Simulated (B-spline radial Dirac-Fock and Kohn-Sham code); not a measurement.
**Cm⁸⁷⁺: scattering cross sections and density moments**

System: the Cm⁸⁷⁺ ion, configuration [He] 2s2 2p5.

Input file task.json (cfg lists n, l and occupation; rrms is the nuclear radius in fm):

```json
{"items": [{
  "Z": 96,
  "q": 87,
  "cfg": [[1, 0, 2], [2, 0, 2], [2, 1, 5]],
  "A": 247,
  "rrms": 5.8153,
  "do": ["scatter"],
  "s": [0.0, 0.06, 0.08, 0.1, 0.12, 0.15, 0.18, 0.23, 0.29, 0.36, 0.44, 0.55, 0.69, 0.86, 1.07, 1.33, 1.66, 2.07, 2.58, 3.21, 4.0, 4.98, 6.21],
  "pz": [0, 0.1, 0.14, 0.2, 0.29, 0.42, 0.6, 0.86, 1.2, 1.8, 2.5, 3.6, 5.2, 7.4, 11.0, 15.0, 22.0, 31.0, 44.0, 64.0, 91.0],
  "hv_scatter": [2000, 5000, 10000, 17479.3, 50000, 100000, 200000, 1000000]
}]}
```

Run with: `python xray_run.py task.json out`

The computed values come from a B-spline atomic structure program: Dirac-Fock densities.

- Sum of ⟨r⟩: 0.3724 bohr
- Sum of ⟨r²⟩: 0.02162 bohr²
- Sum of ⟨1/r⟩: 472.62 per bohr
- Langevin diamagnetic susceptibility: -0.0171 × 10⁻⁶ cm³/mol
- Lamb shielding (α²/3)Σ⟨1/r⟩: 8389 ppm

Coherent scattering is the Thomson cross section weighted by f₀², without anomalous dispersion; incoherent scattering is Klein-Nishina weighted by S. The Lamb formula is the non-relativistic shielding expression. Electron correlation is left out. A dash stands where the photon energy is too low for the impulse approximation behind that column.

```
hν (keV)  coherent (b)  incoherent (b)  incoherent per electron (b)
       2         53.86               –                            –
       5         53.73               –                            –
      10         53.27               –                            –
 17.4793         52.04               –                            –
      50         41.51               –                            –
     100         24.05               –                            –
     200         9.570           2.208                        0.245
    1000        0.6520           1.753                        0.195
```

Incoherent scattering overtakes coherent scattering between 200 and 1000 keV.
